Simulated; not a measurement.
The hassium ion Hs4+, configuration [Rn] 5f14 6d4. Calculated with a radial shooting solver on a logarithmic mesh with Libxc functionals: Dirac Kohn-Sham, PBE, spin-unpolarised, spherical densities, point nucleus; open shells are shared between the two j in proportion to 2j + 1.

Spin-orbit splittings of the eigenvalues, e(l+1/2) - e(l-1/2), with zeta = 2 splitting/(2l+1) and mean radii in bohr:

shell  occ.  splitting (eV)  zeta (eV)  <r> j=l-1/2  <r> j=l+1/2
2p        6            8867       5911      0.03382      0.04655
3p        6            2127       1418       0.1055       0.1282
3d       10           378.1      151.2       0.1095       0.1158
4p        6           596.9      398.0       0.2403       0.2822
4d       10           99.56      39.82       0.2742       0.2856
4f       14           28.82      8.235       0.2655       0.2709
5p        6           165.4      110.2       0.4978       0.5825
5d       10           23.74      9.497       0.6225       0.6490
5f       14           4.504      1.287       0.7908       0.8108
6p        6           31.29      20.86        1.105        1.337
6d        4           2.654      1.062        1.713        1.800

Time and hardware: the run behind this took 0.23 s on one thread (processor not recorded).
